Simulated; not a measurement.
All-electron atom: the aluminium ion Al+ in [He] 2s2 2p5 3s2 3p1 (not the ground configuration). Calculated with a radial shooting solver on a logarithmic mesh with Libxc functionals: scalar-relativistic Kohn-Sham, LDA (Slater exchange, Perdew-Zunger correlation), spin-polarised, spherical densities, point nucleus; open shells are filled with parallel spins first.

X-ray form factor f0, the Fourier transform of the density (f0(0) = 12):

| sin(theta)/lambda (1/angstrom) | f0 (electrons) |
|---|---|
| 0.05 | 11.635 |
| 0.1 | 10.723 |
| 0.15 | 9.637 |
| 0.2 | 8.658 |
| 0.25 | 7.875 |
| 0.3 | 7.257 |
| 0.4 | 6.265 |
| 0.5 | 5.371 |
| 0.6 | 4.535 |
| 0.8 | 3.186 |
| 1 | 2.333 |
| 1.25 | 1.765 |
| 1.5 | 1.485 |
| 2 | 1.196 |

Run time: the calculation behind this took 0.12 s of wall time on one thread (processor not recorded).
